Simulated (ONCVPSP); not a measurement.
## LDA (Perdew-Wang 92) ONCV dataset for Pd (Z = 46), fully relativistic all-electron reference.

The input file (ONCVPSP 4.0.1):

```
# ATOM AND REFERENCE CONFIGURATION
# atsym  z   nc   nv     iexc    psfile
  Pd 46.00    7    2  -001012      upf
#
#   n    l    f
    1    0    2.00
    2    0    2.00
    2    1    6.00
    3    0    2.00
    3    1    6.00
    3    2   10.00
    4    0    2.00
    4    1    6.00
    4    2    7.00
#
# PSEUDOPOTENTIAL AND OPTIMIZATION
# lmax
    2
#
#   l,   rc,      ep,       ncon, nbas, qcut
    0    1.40    0.21    5    9    4.90
    1    1.70    0.00    4    7    8.40
    2    1.40    0.00    3    7    7.30
#
# LOCAL POTENTIAL
# lloc, lpopt,  rc(5),   dvloc0
    4    3    1.05    4.00
#
# VANDERBILT-KLEINMAN-BYLANDER PROJECTORs
# l, nproj, debl
    0    2    2.80
    1    1    3.50
    2    2    2.30
#
# MODEL CORE CHARGE
# icmod, fcfact, rcfact
    0    0.00    0.00
#
# LOG DERIVATIVE ANALYSIS
# epsh1, epsh2, depsh
   -5.00    5.00    0.04
#
# OUTPUT GRID
# rlmax, drl
    6.00    0.01
#
# TEST CONFIGURATIONS
# ncnf
    4
# nvcnf
#   n    l    f
    2
    4    1    6.00
    4    2   10.00
#
    2
    4    1    6.00
    4    2    9.00
#
    2
    4    1    6.00
    4    2    8.00
#
    3
    4    1    6.00
    4    2    8.00
    5    0    1.00
#
```

Command:

```bash
oncvpspr.x < Pd.dat > Pd.out
```

Output (shortened: citation, most of the input echo, consistency checks and plot data are left out):

```
ONCVPSP  (Optimized Norm-Conservinng Vanderbilt PSeudopotential)
relativistic version 4.0.1

#   n    l    f        energy (Ha)
    1    0    2.00    -8.8800060D+02
    2    0    2.00    -1.3096808D+02
    2    1    6.00    -1.1581750D+02    -1.2166608D+02
    3    0    2.00    -2.4849980D+01
    3    1    6.00    -2.0155250D+01    -2.1175270D+01
    3    2   10.00    -1.3420573D+01    -1.3624232D+01
    4    0    2.00    -4.6317886D+00
    4    1    6.00    -3.3092408D+00    -3.4803949D+00
    4    2    7.00    -1.5296496D+00    -1.5510045D+00

Reference configufation results
  iterations    22
  all-electron total energy (Ha)   -5.03978914D+03

Begin loop to  construct optimized pseudo wave functions
and semi-local pseudopoentials for all angular momenta

   Wellstate for l =  0  n =  7 kap= -1
     eigenvalue =   0.2100
     asymptotic potential =   0.7100
     half-point radius =  5.2879

   Wellstate for l =  0  n =  8 kap= -1
     eigenvalue =   3.0100
     asymptotic potential =   3.5100
     half-point radius =  3.4281

Calculating optimized projector #   1

 for l=   0

    Fraction of norm inside rc  0.022895
    Optimizing pswf for qcut=   4.90 a_B^-1,  ecut=  12.02 Ha

optimize: ERROR ps0norm > uunorm, code will stop
```

The run stopped because the continuity conditions at rc already need more norm inside rc than the all-electron wave has, so norm conservation cannot be met.

The run took about 0.41 s on one core of a shared server CPU.
